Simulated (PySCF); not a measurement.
# Which determinant of BAt⁺ lies lowest?

Unrestricted PBE0; basis B cc-pVDZ, At cc-pVDZ-PP with ECP60; scalar-relativistic core potentials; PySCF 2.14. Outer shells of the fragments: B+ 2s2; At 5d10 6s2 6p5.

Followed along the bond (rough minima from three points):

```
2Ms+1   unpaired  ⟨S²⟩ at the start  R at minimum (Å)  Te (eV)
    2        σ ↑               0.77              2.07     0.00
    4  σ ↑, π ↑↑               3.76              2.30     2.94
    2        π ↑               0.75  none in the scan   ≤ 1.20
```

Solutions found at the starting distance of 2.340 Å, counted from the lowest of them; the search is not exhaustive and high or unbound solutions are not listed, so other states can lie among these:

```json
{"2Ms+1": "2", "unpaired": "σ ↑", "term": "²Σ⁺", "E (eV)": "0.00", "⟨S²⟩": "0.77", "⟨Lz²⟩": "0.00", "μ (D)": "-4.21"}
{"2Ms+1": "2", "unpaired": "π ↑", "term": "²Π", "E (eV)": "0.84", "⟨S²⟩": "0.75", "⟨Lz²⟩": "1.01", "μ (D)": "-2.06"}
{"2Ms+1": "4", "unpaired": "σ ↑, π ↑↑", "term": "mixed", "E (eV)": "2.42", "⟨S²⟩": "3.76", "⟨Lz²⟩": "2.01", "μ (D)": "-1.75"}
{"2Ms+1": "4", "unpaired": "σ ↑, π ↑↑", "term": "mixed", "E (eV)": "2.61", "⟨S²⟩": "3.76", "⟨Lz²⟩": "2.00", "μ (D)": "-1.89"}
{"2Ms+1": "2", "unpaired": "σ ↑, π ↑↓", "term": "mixed", "E (eV)": "2.74", "⟨S²⟩": "1.75", "⟨Lz²⟩": "2.00", "μ (D)": "-1.94"}
{"2Ms+1": "2", "unpaired": "π ↑", "term": "²Π", "E (eV)": "3.24", "⟨S²⟩": "0.86", "⟨Lz²⟩": "1.01", "μ (D)": "-4.47"}
{"2Ms+1": "2", "unpaired": "σ ↑, π ↑↓", "term": "mixed", "E (eV)": "3.40", "⟨S²⟩": "1.77", "⟨Lz²⟩": "2.01", "μ (D)": "-1.24"}
{"2Ms+1": "4", "unpaired": "σ ↑↑, π ↑", "term": "⁴Π", "E (eV)": "4.91", "⟨S²⟩": "3.75", "⟨Lz²⟩": "1.01", "μ (D)": "-3.79"}
{"2Ms+1": "4", "unpaired": "π ↑↑↑", "term": "⁴Π", "E (eV)": "5.35", "⟨S²⟩": "3.76", "⟨Lz²⟩": "1.01", "μ (D)": "1.84"}
{"2Ms+1": "4", "unpaired": "σ ↑↑, π ↑", "term": "⁴Π", "E (eV)": "5.74", "⟨S²⟩": "3.79", "⟨Lz²⟩": "1.00", "μ (D)": "-3.01"}
```

A term symbol is given only where ⟨S²⟩ and ⟨Lz²⟩ are close to those of a pure state; real π, δ and φ orbitals otherwise mix terms. A positive dipole points towards At; it is taken about the centre of mass and depends on that origin.

Spin–orbit coupling is left out, which matters for elements this heavy, above all for dissociation energies. Counting both spins, an empty level lies below a filled one in some of these solutions, because spin and occupation are held.

Cost: the PySCF run behind this (2 atoms in its input) needed 4.6 s (wall time) on one thread (processor not recorded).
